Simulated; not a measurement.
Neutral iridium, 77 electrons, occupied as [Xe] 4f14 5d7 6s2. Calculated with a radial shooting solver on a logarithmic mesh with Libxc functionals: Dirac Kohn-Sham, exchange-only LDA, spin-unpolarised, spherical densities, point nucleus; open shells fill j = l - 1/2 first.

Spin-orbit splittings of the eigenvalues, e(l+1/2) - e(l-1/2), with zeta = 2 splitting/(2l+1) and mean radii in bohr:

2p: occ. 6; splitting (eV) 1626; zeta (eV) 1084; <r> j=l-1/2 0.06019; <r> j=l+1/2 0.06850
3p: occ. 6; splitting (eV) 355.9; zeta (eV) 237.3; <r> j=l-1/2 0.1802; <r> j=l+1/2 0.1955
3d: occ. 10; splitting (eV) 76.96; zeta (eV) 30.79; <r> j=l-1/2 0.1705; <r> j=l+1/2 0.1752
4p: occ. 6; splitting (eV) 84.42; zeta (eV) 56.28; <r> j=l-1/2 0.4268; <r> j=l+1/2 0.4608
4d: occ. 10; splitting (eV) 15.67; zeta (eV) 6.267; <r> j=l-1/2 0.4722; <r> j=l+1/2 0.4836
4f: occ. 14; splitting (eV) 3.120; zeta (eV) 0.8913; <r> j=l-1/2 0.5319; <r> j=l+1/2 0.5396
5p: occ. 6; splitting (eV) 13.70; zeta (eV) 9.134; <r> j=l-1/2 1.065; <r> j=l+1/2 1.166
5d: occ. 7; splitting (eV) 1.211; zeta (eV) 0.4844; <r> j=l-1/2 1.694; <r> j=l+1/2 1.780
6p: occ. 0; splitting (eV) 0.5071; zeta (eV) 0.3381; <r> j=l-1/2 4.432; <r> j=l+1/2 5.379

The calculation behind this needed 0.28 s (wall time) on one thread (processor not recorded).
